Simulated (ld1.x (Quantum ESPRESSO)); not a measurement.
# Pseudopotential generation for iridium: ultrasoft, PBE, fully relativistic.

ld1.x (Quantum ESPRESSO) 7.5 input, shortened:

```
&input
   title='Ir', zed=77., rel=2, dft='PBE', iswitch=3,
   config='[Xe] 4f14 5d7.5 5f-2 6s1.5 6p0', rel_dist='average'
 /
 &inputp
   pseudotype=3, tm=.true., lloc=-2, rcloc=1.65,
   nlcc=.true., rcore=0.70
 /
7
5S  1  0   2.00   0.00  1.25  1.30  0.0
6S  2  0   1.50   0.00  1.25  1.30  0.0
5P  2  1   6.00   0.00  1.50  1.60  0.0
6P  3  1   0.00   0.00  1.50  1.60  0.0
5D  3  2   7.50   0.00  2.00  2.25  0.0
5D  3  2   0.00   1.65  2.00  2.25  0.0
5F  4  3  -2.00   0.35  1.30  1.60  0.0
 &test
   configts(1)='5s2 5p6 5d7.5 6s1.5 6p0'
 /
```

Open shells are filled in proportion to 2j + 1 (rel_dist='average').

All-electron outer shells of the reference configuration (PBE, scalar-relativistic, ld1.x):

```csv
shell,level (eV),outermost node (bohr),outermost maximum (bohr)
4d,-289.62,0.21,0.42
5s,-96.67,0.50,0.89
4f,-60.82,–,0.39
5p,-53.47,0.54,1.01
5d,-6.25,0.59,1.31
6s,-5.93,1.17,2.41
6p,-1.06,1.40,3.60
```

(1) Is the overlap operator S = 1 + Σ q|β⟩⟨β| positive definite (Bessel basis up to 400 Ry)?

(2) Tests: 5s2 5p6 5d7 6s2 6p0; 5s2 5p6 5d7 6s1 6p0; 5s2 5p6 5d7 6s0 6p0; 5s2 5p6 5d8 6s1 6p0; 5s2 5p6 5d8 6s0 6p0; 5s2 5p6 5d6 6s2 6p0; 5s2 5p6 5d6 6s2 6p1. Which has the largest error in its energy relative to the reference configuration, and how large is it?

A Bessel basis up to 400 Ry misses an occupied level by 1.80 Ry, so cutoffs and ghosts were not judged. The potential misses its own reference levels by up to 1.3 eV, so it is not fit for use.

## Answers

(1) Yes: its lowest eigenvalue is 0.16 (s channel).

(2) 5s2 5p6 5d6 6s2 6p1, with -3331 meV (all-electron minus pseudo) on +7.39 eV.

Time and hardware: the run behind this needed 6.2 s of wall time on one thread (processor not recorded).
